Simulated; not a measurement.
Species: Ds. Configuration: [Rn] 5f14 6d9 7s1 (a chosen configuration; the ground configuration is not known). Method: scalar-relativistic Kohn-Sham, exchange-only PBE, spin-polarised, spherical densities, finite nucleus; open shells are filled with parallel spins first (spin-orbit coupling, left out, can overturn this in heavy ions); Fermi nuclear charge, rms radius 6.05 fm (estimated from 0.836 A^(1/3) + 0.57 fm); computed with a radial shooting solver on a logarithmic mesh with Libxc functionals.

Normalised radial functions P(r) = r R(r), r in bohr:

| r | 5f down | 6p up | 7s up |
|---|---|---|---|
| 0.001371 | 0.0000 | 0.0088 | 0.0515 |
| 0.001888 | 0.0000 | 0.0142 | 0.0572 |
| 0.002579 | 0.0000 | 0.0225 | 0.0610 |
| 0.003524 | 0.0000 | 0.0354 | 0.0613 |
| 0.004853 | 0.0000 | 0.0552 | 0.0555 |
| 0.00663 | 0.0001 | 0.0832 | 0.0413 |
| 0.009057 | 0.0004 | 0.1208 | 0.0165 |
| 0.01237 | 0.0011 | 0.1657 | -0.0185 |
| 0.01704 | 0.0033 | 0.2086 | -0.0583 |
| 0.02328 | 0.0093 | 0.2241 | -0.0851 |
| 0.0318 | 0.0252 | 0.1781 | -0.0768 |
| 0.04345 | 0.0635 | 0.0414 | -0.0172 |
| 0.05983 | 0.1492 | -0.1663 | 0.0763 |
| 0.08174 | 0.3027 | -0.3011 | 0.1208 |
| 0.1117 | 0.5197 | -0.1812 | 0.0375 |
| 0.1526 | 0.7062 | 0.1905 | -0.1226 |
| 0.2101 | 0.6522 | 0.4142 | -0.1380 |
| 0.287 | 0.1793 | 0.0551 | 0.0847 |
| 0.3921 | -0.5892 | -0.5193 | 0.2261 |
| 0.54 | -1.1964 | -0.4042 | -0.0233 |
| 0.7377 | -1.2287 | 0.4360 | -0.3275 |
| 1.008 | -0.8363 | 1.0495 | -0.1956 |
| 1.377 | -0.3969 | 0.9366 | 0.2849 |
| 1.896 | -0.1259 | 0.4674 | 0.6579 |
| 2.59 | -0.0270 | 0.1419 | 0.6704 |
| 3.539 | -0.0035 | 0.0243 | 0.4483 |
| 4.835 | -0.0002 | 0.0020 | 0.2084 |
| 6.658 | 0.0000 | 0.0001 | 0.0616 |
| 9.096 | 0.0000 | 0.0000 | 0.0106 |

5f down: eigenvalue -54.550 eV, 1 radial node at r = 0.310 bohr, <r> = 0.752 bohr, 90 % of the charge inside 1.14 bohr. 6p up: eigenvalue -51.980 eV, 4 radial nodes at r = 0.0465, 0.132, 0.295, 0.636 bohr, <r> = 1.23 bohr, 90 % of the charge inside 1.77 bohr. 7s up: eigenvalue -7.723 eV, 6 radial nodes at r = 0.0106, 0.0462, 0.120, 0.260, 0.530, 1.16 bohr, <r> = 2.67 bohr, 90 % of the charge inside 3.97 bohr.

Timing: the run behind this took 0.35 s of wall time on one thread (processor not recorded).
